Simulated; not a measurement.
Results at the PBE0-D4/def2-TZVP geometry: LUMO energy (B3LYP/def2-TZVPP) -2.41 eV; HOMO–LUMO gap (B3LYP/def2-TZVPP) 4.34 eV; size of the dipole moment (PBE/def2-TZVPP) 1.49 D.

Each molecule was computed in one conformer, which needn't be the lowest.

Problem. Which molecule gave them?
A. `C[S][GeH2][OH]`
B. `C[CH2][Ga]1[O][SiH2]1`
C. `C[SiH](N)[SeH]`
D. `O/[C]([GaH2])=C/[SiH3]`

Solution. D. The others give `C[S][GeH2][OH]`: -0.25, 6.54, 2.33; `C[CH2][Ga]1[O][SiH2]1`: -1.44, 4.55, 2.13; `C[SiH](N)[SeH]`: 0.01, 6.53, 1.99.

B3LYP here is the variant with VWN-RPA as its local correlation; programs differ in this.

Wall-clock time of a run on species here: PBE0-D4/def2-TZVP vibrational analysis, 3 min. It ran on 4 threads of Intel Xeon Platinum 8581C. Shared host; development build.
